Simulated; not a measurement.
Program: an electronic-structure code.

A structure relaxed at PBE0-D4/def2-TZVP, charge 0, multiplicity 1:

```xyz
31

C    -0.963    2.049   -2.756
C    -1.431    1.139   -1.623
In    0.187   -0.029   -0.732
C     0.350   -2.188   -1.036
C     1.557   -2.839   -0.373
C     1.892    1.085    0.061
C     1.498    2.367    0.786
O    -0.924   -0.208    1.453
C    -2.262   -0.662    1.445
C    -0.177   -0.734    2.529
H    -0.546    1.478   -3.591
H    -0.183    2.740   -2.424
H    -1.777    2.659   -3.166
H    -1.871    1.743   -0.822
H    -2.220    0.469   -1.979
H    -0.580   -2.645   -0.678
H     0.366   -2.371   -2.116
H     2.496   -2.414   -0.739
H     1.555   -2.696    0.712
H     1.603   -3.920   -0.551
H     2.477    0.431    0.717
H     2.553    1.317   -0.781
H     0.955    3.050    0.127
H     2.365    2.916    1.173
H     0.838    2.170    1.637
H    -2.769   -0.365    2.369
H    -2.305   -1.752    1.343
H    -2.758   -0.197    0.594
H    -0.141   -1.829    2.484
H     0.833   -0.335    2.452
H    -0.618   -0.428    3.484
```

Task: Give its formula and SMILES.

Result: C8H21InO, `C[CH2][In-]([CH2]C)([CH2]C)[O+](C)C`.

Task: Point group (tolerance 0.08 Å, 0.16 Å for H)?

Result: C1.

Task: Summarise the bond lengths by kind.

Result: 3 × C–C 1.524 to 1.526 Å; 21 × C–H 1.089 to 1.097 Å; 3 × C–In 2.186 Å; 1 × In–O 2.458 Å; 2 × C–O 1.412 Å.

Wall time of a run on this molecule (31 atoms): PBE0-D4/def2-TZVP relaxation, 30 s. It ran on one NVIDIA H100 GPU, with 11 threads (processor not recorded). The program was a development build.
